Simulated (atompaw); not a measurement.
# Scattering properties, PAW (atompaw) potential for Np

atompaw 4.2.0.5 input, output lines left out:

```
Np 93
LDA-PW scalarrelativistic loggrid 2001 logderivrange -10 5 376
7 7 6 5 0 0
7 1 0
6 2 2
5 3 3
0 0 0
c
c
c
c
c
v
v
c
c
c
c
v
v
c
c
v
v
c
v
3
3.00 3.00 2.50 2.05
n
n
n
y
0.2
n
custom polynom2 7 10 vanderbiltortho gaussian
bessel
2.70
2.30
2.70
3.00
1.20
1.25
2.10
3.00
```

The phase is arctan(r·u′/u) with u = r·R(r), unwrapped; energies in Ry, scanned from -10 to 5 Ry. A pole is an energy at which the radial function vanishes at the test radius. The pseudo phase is shifted by a multiple of π to meet the all-electron one at the reference energy, and phase errors are pseudo minus all-electron; the curves can meet again beyond the range given. Levels narrower than the energy grid can be missing from the lists of poles.

```csv
channel,radius (bohr),reference energy (Ry),"poles, all-electron","poles, pseudo",unbroken range about the reference energy with phases within 0.05 rad,phase error 1 Ry above the reference energy (rad)
s,3.02,-0.36,"-3.86, 2.19","-3.86, -0.09, 4.17",below -0.2,-2.915
p,3.02,-0.10,"-1.74, 3.97","-1.74, 1.30",below 0.4,-0.971
d,3.02,-0.24,"-8.02, 0.68","-8.02, 0.69",below 2.2,+0.005
f,3.02,-0.56,"-0.49, 3.69","-0.49, 4.32",below 1.4,+0.000
```

Note: ghost state, extra bound levels that the all-electron valence spectrum of the same l lacks: s at -1.16 eV. A true bound ghost makes a file unfit for plane-wave use.

Phases in the f channel:

```json
{"E (Ry)": "-10.00", "all-electron": "1.468", "pseudo": "1.468"}
{"E (Ry)": "-9.52", "all-electron": "1.466", "pseudo": "1.466"}
{"E (Ry)": "-9.04", "all-electron": "1.463", "pseudo": "1.463"}
{"E (Ry)": "-8.56", "all-electron": "1.460", "pseudo": "1.460"}
{"E (Ry)": "-8.08", "all-electron": "1.457", "pseudo": "1.457"}
{"E (Ry)": "-7.60", "all-electron": "1.454", "pseudo": "1.454"}
{"E (Ry)": "-7.12", "all-electron": "1.450", "pseudo": "1.450"}
{"E (Ry)": "-6.64", "all-electron": "1.446", "pseudo": "1.446"}
{"E (Ry)": "-6.16", "all-electron": "1.441", "pseudo": "1.442"}
{"E (Ry)": "-5.68", "all-electron": "1.436", "pseudo": "1.437"}
{"E (Ry)": "-5.20", "all-electron": "1.431", "pseudo": "1.431"}
{"E (Ry)": "-4.72", "all-electron": "1.424", "pseudo": "1.425"}
{"E (Ry)": "-4.24", "all-electron": "1.417", "pseudo": "1.417"}
{"E (Ry)": "-3.76", "all-electron": "1.408", "pseudo": "1.408"}
{"E (Ry)": "-3.28", "all-electron": "1.397", "pseudo": "1.398"}
{"E (Ry)": "-2.80", "all-electron": "1.384", "pseudo": "1.385"}
{"E (Ry)": "-2.32", "all-electron": "1.368", "pseudo": "1.368"}
{"E (Ry)": "-1.84", "all-electron": "1.344", "pseudo": "1.345"}
{"E (Ry)": "-1.36", "all-electron": "1.306", "pseudo": "1.307"}
{"E (Ry)": "-0.88", "all-electron": "1.198", "pseudo": "1.199"}
{"E (Ry)": "-0.40", "all-electron": "-1.691", "pseudo": "-1.691"}
{"E (Ry)": "0.08", "all-electron": "-1.865", "pseudo": "-1.865"}
{"E (Ry)": "0.56", "all-electron": "-1.998", "pseudo": "-1.998"}
{"E (Ry)": "1.04", "all-electron": "-2.283", "pseudo": "-2.274"}
{"E (Ry)": "1.52", "all-electron": "-3.203", "pseudo": "-3.126"}
{"E (Ry)": "2.00", "all-electron": "-4.182", "pseudo": "-4.112"}
{"E (Ry)": "2.48", "all-electron": "-4.484", "pseudo": "-4.435"}
{"E (Ry)": "2.96", "all-electron": "-4.609", "pseudo": "-4.566"}
{"E (Ry)": "3.44", "all-electron": "-4.683", "pseudo": "-4.637"}
{"E (Ry)": "3.92", "all-electron": "-4.737", "pseudo": "-4.683"}
{"E (Ry)": "4.40", "all-electron": "-4.785", "pseudo": "-4.718"}
{"E (Ry)": "4.88", "all-electron": "-4.838", "pseudo": "-4.746"}
```

The phases are scanned on a grid, which can step over a narrow ghost, so a range of agreement may be shorter than given.

The atompaw run behind this needed 15 s of wall time on one thread (processor not recorded).
